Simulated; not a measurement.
Reactions of C$_{2}$H$_{8}$ClNOSn (`C[O][Sn]([CH3])([NH2])[Cl]`).

Gas-phase electronic energies from the program, PBE0-D4/def2-TZVP geometries. CBS: MP2 limit from def2 TZ/QZ plus the TZ coupled-cluster correction, frozen cores. This one scheme is used for every species, atoms too. DFT in def2-TZVPP. Open shells (•) are unrestricted, without spin–orbit coupling. Spin–orbit coupling would lower the free atoms: a little for C, Cl, O; strongly for Sn. def2 core potentials past Kr. For Sn outer-core shells are correlated without core-valence functions, so the limit isn't a true one: a few kJ/mol of doubt a bond, and 10 to 20 or more in all where bonds break to atoms. Each species was taken in one conformer, which may not be the lowest.

```
                                                              reaction  ωB97X-V (kcal/mol)  MP2/CBS(def2) (kcal/mol)  CCSD(T)/CBS(def2) (kcal/mol)
                `C[O][Sn]([CH3])([NH2])[Cl]` → `C[O][Sn][Cl]` + CH₃NH₂                 9.8                      11.4                          10.9
                `C[O][Sn]([CH3])([NH2])[Cl]` → `COC` + `[NH2][Sn][Cl]`                15.7                      18.5                          17.5
`C[O][Sn]([CH3])([NH2])[Cl]` + H₂S → `C[O][Sn]([CH3])([SH])[Cl]` + NH₃               -14.7                     -16.5                         -15.4
   `C[O][Sn]([CH3])([NH2])[Cl]` + H₂ → `[CH3][SnH]([NH2])[Cl]` + CH₃OH                 3.8                       7.2                           5.4
        `C[O][Sn]([CH3])([NH2])[Cl]` → `[CH3][SnH]([NH2])[Cl]` + `C=O`                34.5                      37.8                          35.3
      `C[O][Sn]([CH3])([NH2])[Cl]` → 2 C• + Cl• + 8 H• + N• + O• + Sn•              1174.9                    1191.8                        1177.0
     `C[O][Sn]([CH3])([NH2])[Cl]` + H₂ → `C[O][SnH]([CH3])[NH2]` + HCl                21.6                      25.0                          22.6
                `C[O][Sn]([CH3])([NH2])[Cl]` → `[CH3][Sn][Cl]` + `CON`                65.0                      72.0                          68.4
                `C[O][Sn]([CH3])([NH2])[Cl]` → `CCl` + `C[O][Sn][NH2]`                31.3                      32.3                          31.7
```

Largest T1 diagnostic: 0.017, for `C[O][Sn][NH2]`.

Wall-clock times of runs on species here (2 to 14 atoms): PBE0-D4/def2-TZVPP single point (18 runs), 0.05 to 9 s each on 2 to 4 threads, plus one NVIDIA H100 GPU for 3 of the runs; wB97X-V/def2-TZVPP single point (18 runs), 0.15 to 12 s each on 2 to 4 threads, plus one NVIDIA H100 GPU for 3 of the runs; PBE0-D4/def2-TZVP relaxation (18 runs), 0.15 s to 2.7 min each on 2 to 4 threads, plus one NVIDIA H100 GPU for 3 of the runs; PBE0-D4/def2-TZVP vibrational analysis (15 runs), 0.15 s to 2.9 min each on 2 to 4 threads. They ran on various AMD EPYC, Arm Neoverse and Intel Xeon processors (where recorded). Some hosts and some GPUs were shared with other jobs. The program was a development build.
